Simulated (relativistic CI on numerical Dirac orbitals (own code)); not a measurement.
## Slater and spin-orbit integrals, Cm XXXI

Calculated at this level of theory: Dirac-Coulomb-Breit CI, KLI orbitals optimised for each configuration, model QED, unscaled Slater integrals (own radial code, finite nucleus).

Slater integrals F^k, G^k are unscaled and averaged over j, outside the closed core [Kr] 4d10; ζ comes from projecting the Hamiltonian with its Breit term on Σ l·s of the shell.

- 4f14.5s2.5p4: F^2(5p,5p) = 168060, ζ(5p) = 489250 cm⁻¹; <r>(5p) = 0.624, <r^2>(5p) = 0.4357 (bohr units).
- 4f14.5s.5p5: G^1(5s,5p) = 214880, ζ(5p) = 487780 cm⁻¹; <r>(5s) = 0.5757, <r^2>(5s) = 0.3694, <r>(5p) = 0.6238, <r^2>(5p) = 0.4355 (bohr units).
- 4f14.5s2.5p3.5d: F^2(5p,5p) = 168100, ζ(5p) = 490260, F^2(5p,5d) = 158700, G^1(5p,5d) = 197190, G^3(5p,5d) = 126220, ζ(5d) = 52285 cm⁻¹; <r>(5p) = 0.6237, <r^2>(5p) = 0.4353, <r>(5d) = 0.6764, <r^2>(5d) = 0.514 (bohr units).

Averages of the first 10 configurations, taken without configuration mixing, which lowers the lowest level and can move excited configurations by several eV; other configurations of the list can lie among them:

| Configuration | Parity | States | Average energy above the lowest level (eV) |
| --- | --- | --- | --- |
| 4f14.5s2.5p4 | even | 15 | 62.7 |
| 4f14.5s.5p5 | odd | 12 | 205.0 |
| 4f14.5s2.5p3.5d | odd | 200 | 221.0 |
| 4f14.5p6 | even | 1 | 354.8 |
| 4f14.5s.5p4.5d | even | 300 | 360.2 |
| 4f14.5s2.5p3.5f | even | 280 | 375.2 |
| 4f14.5s2.5p3.5g | odd | 360 | 509.0 |
| 4f14.5s.5p4.5f | odd | 420 | 514.8 |
| 4f13.5s2.5p5 | even | 84 | 365.8 |
| 4f14.5p5.5d | odd | 60 | 506.9 |

Timing: the calculation behind this needed 0.83 s (wall time) on one thread of Arm Neoverse V2. The host was shared with other jobs, which can slow a run.
